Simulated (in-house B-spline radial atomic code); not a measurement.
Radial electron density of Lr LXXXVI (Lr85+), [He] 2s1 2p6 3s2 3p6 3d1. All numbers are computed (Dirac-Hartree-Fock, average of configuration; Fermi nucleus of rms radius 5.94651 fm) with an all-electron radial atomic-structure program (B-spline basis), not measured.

Columns: r (bohr), 4πr²n(r) (electrons per bohr), bar.

```
0.000194    4.647 #
0.000229    5.934 ##
 0.00027     7.51 ##
0.000318     9.43 ##
0.000375    11.79 ###
0.000442    14.66 ####
0.000521    18.13 #####
0.000614     22.3 ######
0.000723    27.28 #######
0.000853    33.26 #########
 0.00101    40.48 ##########
 0.00118    48.21 ############
  0.0014    57.98 ###############
 0.00165    68.66 ##################
 0.00194    80.35 #####################
 0.00229    93.35 ########################
  0.0027      107 ############################
 0.00318    120.7 ###############################
 0.00375    134.1 ###################################
 0.00441    145.9 ######################################
  0.0052    155.5 ########################################
 0.00613    161.9 ##########################################
 0.00723    164.3 ##########################################
 0.00852    162.7 ##########################################
    0.01    157.9 #########################################
  0.0118    151.3 #######################################
   0.014    145.7 ######################################
  0.0164    144.1 #####################################
  0.0194      148 ######################################
  0.0229    156.9 ########################################
  0.0269    166.5 ###########################################
  0.0318    170.9 ############################################
  0.0374    163.5 ##########################################
  0.0441    142.3 #####################################
   0.052    113.2 #############################
  0.0613     88.2 #######################
  0.0722    78.26 ####################
  0.0852    83.97 ######################
     0.1    93.02 ########################
   0.118    90.45 #######################
   0.139    70.62 ##################
   0.164    42.09 ###########
   0.194    18.19 #####
   0.228    5.796 #
   0.269    1.213 
   0.317    0.163 
   0.374   0.0127 
   0.441 0.0005375
```

On this grid the curve has 3 maxima, near 0.00723, 0.0318, 0.1 bohr.

The 3d5/2 radial function P(r) = rR(r), positive near the nucleus, with its small component Q(r) (sign convention: Q ≈ (P' + κP/r)/2c):

| r (bohr) | P | Q |
| --- | --- | --- |
| 0.00375 | 0.004682 | -0.0005889 |
| 0.0052 | 0.01153 | -0.001444 |
| 0.00723 | 0.02807 | -0.003497 |
| 0.01 | 0.06572 | -0.008135 |
| 0.014 | 0.1532 | -0.01881 |
| 0.0194 | 0.3314 | -0.04032 |
| 0.0269 | 0.6722 | -0.0809 |
| 0.0374 | 1.252 | -0.1487 |
| 0.052 | 2.056 | -0.241 |
| 0.0722 | 2.839 | -0.3283 |
| 0.1 | 3.102 | -0.354 |
| 0.139 | 2.458 | -0.2769 |
| 0.194 | 1.23 | -0.1371 |
| 0.269 | 0.3355 | -0.03716 |
| 0.374 | 0.03808 | -0.004199 |

Run time: the calculation behind this took 0.3 s of wall time on one thread (processor not recorded).
